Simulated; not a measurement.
Values are calculated unless marked as measured or tabulated.
Task: These are the eigenvalues of the occupied orbitals of an atom or ion with whole-number occupations (hartree). Level of theory: Dirac Kohn-Sham, exchange-only PBE, spin-unpolarised, spherical densities, finite nucleus; Fermi nuclear charge, rms radius of each element as measured or else 0.836 A^(1/3) + 0.57 fm (a radial shooting solver on a logarithmic mesh with Libxc functionals).

orbital  eigenvalue
1s1/2     -5557.382
2s1/2     -1132.069
2p1/2     -1099.735
2p3/2     -861.1040
3s1/2     -340.1446
3p1/2     -324.9732
3p3/2     -268.1708
3d3/2     -244.4427
3d5/2     -233.6652
4s1/2     -133.6172
4p1/2     -126.4805
4p3/2     -110.1194
4d3/2     -98.93123
4d5/2     -95.96394
4f5/2     -81.50384
4f7/2     -80.62541

Which element is it, and in what charge state? The configuration may be excited. Open shells, if any, fill j = l - 1/2 first.

Result: Z = 102, nobelium, charge +44: No44+ in [Kr] 4d10 4f12. The list shows which subshells hold electrons but not how many an open one holds; the 1s level, -5557.4 hartree, gives Z - s = 105.4 by -(Z - s)^2/2, which with screening and relativity narrows Z to a few neighbours, and the depths of the outer levels then fix element, charge and occupations together.

The run behind this took 0.11 s of wall time on one thread (processor not recorded).
